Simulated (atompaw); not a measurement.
## americium (Am): one change to a PAW (atompaw) potential, before and after

* Element: americium (Am)
* Generator: atompaw 4.2.0.5
* Type: PAW
* Functional: PBE
* Relativity: scalar-relativistic
* Frozen core: [Xe] 4f14 5d10
* Valence charge: 17
* Reference configuration: 5f7 6s2 6p6 6d0 7s1.5 7p0.5
* Partial waves: 6s (bound): rc 2.15 bohr; 7s (bound): rc 2.80 bohr; 6p (bound): rc 3.00 bohr; 7p (bound): rc 2.80 bohr; 6d (bound, empty): rc 3.00 bohr; 6d channel at 1.65 Ry: rc 3.00 bohr; 5f (bound): rc 1.80 bohr; 5f channel at 0.95 Ry: rc 3.00 bohr
* Local potential: vpsmatchnc scheme with l = 4 at 1 Ry, radius 2.95 bohr
* Core correction: smooth core density matched at 1.50 bohr
* Augmentation charge: sinc compensation charge, radius 2.60 bohr; PAW radius 3.00 bohr; waves and projectors: modrrkj vanderbiltortho

Change: all radii scaled by about 1.30 (s 2.80, p 3.90, d 3.90, f 2.34 bohr); local potential vpsmatchnc scheme with l = 4 at 1 Ry, radius 3.82 bohr; augmentation sinc compensation charge, radius 3.38 bohr; PAW radius 3.90 bohr; waves and projectors: modrrkj vanderbiltortho; core correction smooth core density matched at 1.94 bohr.

Cutoffs: the cutoffs (Ry, on a coarse ladder) from which the occupation-weighted sum of valence levels, in a spherical-Bessel basis at the reference potential, stays within 10 and 1 mRy of its value at 400 Ry; they do not see the model core or the augmentation charge, which bear on the density cutoff.

Question: What does the change do?

Answer: The potential gets softer (50 Ry and 80 Ry → 25 Ry and 40 Ry); the bound ghosts move from p to p, s. A larger radius leaves more room for a smooth pseudo-wave, so fewer plane waves are needed.

```tsv
quantity	base	changed
cutoff, loose	50 Ry	25 Ry
cutoff, tight	80 Ry	40 Ry
loose cutoff by channel (10 mRy a level)	s 8 Ry, p 6 Ry, f 35 Ry	s 6 Ry, p 6 Ry, f 18 Ry
bound ghosts	p	s, p
lowest overlap eigenvalue by channel	s 0.64, p 0.89, d 1.00, f 1.00	s 1.00, p 1.00, d 0.98, f 1.00
```

 A true bound ghost makes a file unfit for plane-wave use even where its test errors are small: the radial tests pick states by their node count and pass the ghost by. The cutoffs see the waves, projectors and local potential, not the compensation charge or the core.

Time and hardware: two timed runs behind this took 17 s of wall time each, on one thread (processor not recorded).
